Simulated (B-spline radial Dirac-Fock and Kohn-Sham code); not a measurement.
Calculated with a radial finite-basis atomic code, using multi-electron Dirac-Fock with separately optimised hole states, Breit and Lamb-shift corrections added in first order. Correlation energy is missing from these numbers.

**Question.** Identify the element and charge state from the binding energies below (tabulated ground configuration; the least bound level is included).

```csv
level,binding energy (eV)
2s,30755.9
3s,8599.9
3p1/2,8146.8
4p1/2,2624.0
4f5/2,1328.1
5d3/2,766.7
5d5/2,745.5
```

**Answer.** Lr²⁵⁺: Z = 103 with 78 electrons, [Xe] 4f14 5d10.

**Question.** An atom or ion in its tabulated ground configuration has these computed binding energies (the last is its least bound level). Which is it?

| level | binding energy (eV) |
| --- | --- |
| 1s | 112810.6 |
| 2s | 21328.9 |
| 4s | 1602.9 |
| 4d5/2 | 922.7 |
| 5s | 517.0 |
| 5p1/2 | 452.1 |
| 5d5/2 | 291.9 |

**Answer.** Pa¹³⁺: Z = 91 with 78 electrons, [Xe] 4f14 5d10. The hydrogen-like estimate √(E/Ry) = 91.1 for the K level lies 0.1 above Z (screening lowers it, relativity raises it); the outermost level, at 291.9 eV, points to the charge.

**Question.** An atom or ion in its tabulated ground configuration has these computed binding energies (the last is its least bound level). Which is it?

```tsv
level	binding energy (eV)
K	126428.0
L1	27625.3
L2	26808.9
L3	22566.6
M2	9779.7
M3	8728.8
M4,5	8086.0
```

**Answer.** Pu⁶⁷⁺: Z = 94 with 27 electrons, [Ar] 3d9. The hydrogen-like estimate √(E/Ry) = 96.4 for the K level lies 2.4 above Z (screening lowers it, relativity raises it); the outermost level, at 8086.0 eV, points to the charge.

**Question.** An atom or ion in its tabulated ground configuration has these computed binding energies (the last is its least bound level). Which is it?

```csv
level,binding energy (eV)
1s,20965.7
2s,4477.7
2p,4220.9
```

**Answer.** Nb³²⁺: Z = 41 with 9 electrons, [He] 2s2 2p5. The hydrogen-like estimate √(E/Ry) = 39.3 for the K level lies 1.7 below Z (screening lowers it, relativity raises it); the outermost level, at 4220.9 eV, points to the charge.
